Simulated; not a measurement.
A set of 12 reactions (ligand exchange), with CCSD(T)/CBS values in kJ/mol:

```
                                                                                reaction      ΔE
                       `C=C([SiH3])CCl` + `CN[SiH2]Cl` → `CN([SiH3])[SiH2]Cl` + `C=CCCl`   -54.4
`[F][GeH]([F])[O][SiH3]` + `O=C[SiH](O)Cl` → `O=C[SiH](Cl)O[SiH3]` + `[OH][GeH]([F])[F]`    -5.7
                        `C#[C][Zr]([F])([F])[F]` + HCl → `[F][Zr]([F])([F])[Cl]` + `C#C`  -130.4
                                    `[F][AlH][SbH2]` + NH₃ → `[NH2][SbH2]` + `[F][AlH2]`    92.0
                   `[SiH3][SiH2][SnH3]` + `N[SiH2]F` → `F[SiH2]N[SiH3]` + `[SiH3][SnH3]`   -41.8
                                `C#C[SiH2]P` + `[NH2][ZnH]` → `P[NH][ZnH]` + `C#C[SiH3]`    36.2
                `[F][Al]([F])[Zn][O][SiH3]` + H–F → `[F][Al]([F])[F]` + `[SiH3][O][ZnH]`  -120.0
                             `[SiH3][SiH2][SeH]` + `B[SeH]` → `B[Se][SiH2][SiH3]` + H₂Se     3.5
     `O[SiH](O)/C=C\[SiH2]Cl` + `O[Si](O)(F)F` → `O[SiH](O)O[Si](O)(F)F` + `C=C[SiH2]Cl`  -139.6
             `O[Si](O)(F)N[SiH2]Cl` + `CO[SiH2]S` → `CO[SiH2]S[SiH2]Cl` + `N[Si](O)(O)F`    -1.8
                  `OC1=NC[SiH]1[AlH2]` + `C/C=C/S` → `C/C=C\[S][AlH2]` + `OC1=NC[SiH2]1`  -111.8
          `C=C(C)[SiH2][SiH3]` + `[CH3][Mg][OH]` → `[CH3][Mg][O][SiH3]` + `C=C(C)[SiH3]`  -122.4
```

Gas-phase electronic energies from the program, PBE0-D4/def2-TZVP geometries. CBS: MP2 limit from def2 TZ/QZ plus the TZ coupled-cluster correction, frozen cores. This one scheme is used for every species. Double bonds are as drawn, so ΔE can hold a change between cis and trans. Functionals use def2-TZVPP. B3LYP here is the variant with VWN-RPA as its local correlation; programs differ in this. Elements past krypton have def2 core potentials. For Ge, Mg, Sb, Se, Sn, Zr outer-core shells are correlated without core-valence functions, which leaves a few kJ/mol of doubt a bond. Scalar relativity is left out up to krypton. One conformer a species, not always the lowest.

Question: Give the mean, mean absolute and largest difference (level minus CCSD(T)/CBS, kJ/mol) for: PBE-D4, r2SCAN-D4, PBE0-D4, ωB97X-V, ωB97M-V, PBE, PBE0, B3LYP, MP2/def2-TZVPP, SCS-MP2/def2-TZVPP, CCSD/def2-TZVPP, CCSD(T)/def2-TZVPP, MP2/CBS(def2), CCSD/CBS(def2). (Estimate.)

Answer: the program gave:
```
             level  mean  mean absolute  largest
            PBE-D4   9.1           10.5     28.2
         r2SCAN-D4   1.3            3.4      8.4
           PBE0-D4   6.0            7.3     19.9
           ωB97X-V  -0.3            2.8     -8.0
           ωB97M-V  -1.4            2.7     -7.7
               PBE   9.7           10.2     24.4
              PBE0   6.4            7.0     16.1
             B3LYP   1.3            4.8     18.6
    MP2/def2-TZVPP  -3.1            3.9    -12.5
SCS-MP2/def2-TZVPP  -4.4            6.1    -14.3
   CCSD/def2-TZVPP  -0.8            4.2     -8.3
CCSD(T)/def2-TZVPP   0.1            2.4      6.5
     MP2/CBS(def2)  -3.2            3.9    -15.7
    CCSD/CBS(def2)  -0.9            2.2     -4.3
```

The largest T1 diagnostic in the set is 0.017, for `C#[C][Zr]([F])([F])[F]` (customary mark 0.02).

CCSD(T)/CBS is a level of theory with its own doubt, and the functionals carry their triple-zeta basis error, so these figures describe this set and don't rank the functionals.

Wall-clock times of runs on species here (2 to 15 atoms): PBE-D4/def2-TZVPP single point (48 runs), 0.2 to 10 s each on 2 to 4 threads, plus one NVIDIA H100 GPU for 5 of the runs; r2SCAN-D4/def2-TZVPP single point (48 runs), 0.5 to 7 s each on 2 to 4 threads, plus one NVIDIA H100 GPU for 5 of the runs; B97M-V/def2-TZVPP single point (40 runs), 0.45 to 15 s each on 2 to 4 threads, plus one NVIDIA H100 GPU for one of the runs; wB97M-V/def2-TZVPP single point (48 runs), 0.55 to 66 s each on 2 to 4 threads, plus one NVIDIA H100 GPU for 5 of the runs; PBE0-D4/def2-TZVP relaxation (48 runs), 0.65 s to 2.7 min each on 2 to 4 threads, plus one NVIDIA H100 GPU for 7 of the runs; PBE0-D4/def2-TZVP vibrational analysis (38 runs), 1.2 s to 4.9 min each on 2 to 4 threads, plus one NVIDIA H100 GPU for 3 of the runs. They ran on various AMD EPYC, Arm Neoverse and Intel Xeon processors (where recorded). Some hosts and some GPUs were shared with other jobs. The program was a development build.
